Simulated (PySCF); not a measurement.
Ga(F)2(NCO) (CF2GaNO), SMILES O=C=[N][Ga]([F])[F]. Atoms are numbered in the order given.

```xyz
6

Ga     0.0049     0.6662     0.0000
F      1.2671     1.8578     0.0000
F     -1.6417     1.2265     0.0000
N      0.4212    -1.0815     0.0000
C      0.1379    -2.2587     0.0000
O     -0.0693    -3.4110     0.0000
```
Charge 0, spin multiplicity 1.

Geometry optimised at TPSSh-D3(BJ)/def2-SVP. The structure was generated by enumeration; whether it is a known compound was not checked. Other conformers were not sampled.

These are PBE/def2-TZVP run with PySCF values and carry that method's errors.

ESP charges are fitted to the potential on shells at 1.4 to 2.0 van der Waals radii. Atomic charges (e):

```json
[
 {"atom": "Ga1", "Mulliken": "0.72", "meta-Löwdin": "[?]", "ESP fit": "1.14", "Löwdin": "0.20", "IAO": "1.31"},
 {"atom": "F2", "Mulliken": "-0.29", "meta-Löwdin": "[?]", "ESP fit": "-0.38", "Löwdin": "-0.06", "IAO": "-0.48"},
 {"atom": "F3", "Mulliken": "-0.30", "meta-Löwdin": "[?]", "ESP fit": "-0.40", "Löwdin": "-0.06", "IAO": "-0.48"},
 {"atom": "N4", "Mulliken": "-0.19", "meta-Löwdin": "[?]", "ESP fit": "-0.61", "Löwdin": "0.05", "IAO": "-0.54"},
 {"atom": "C5", "Mulliken": "0.22", "meta-Löwdin": "0.46", "ESP fit": "0.57", "Löwdin": "-0.35", "IAO": "0.50"},
 {"atom": "O6", "Mulliken": "-0.16", "meta-Löwdin": "-0.31", "ESP fit": "-0.31", "Löwdin": "0.22", "IAO": "-0.32"}
]
```

What belongs in the gaps? (An estimate is asked for; the answer gives what the named calculation found.)


- Ga1, meta-Löwdin: 1.17
- F2, meta-Löwdin: -0.45
- F3, meta-Löwdin: -0.45
- N4, meta-Löwdin: -0.43
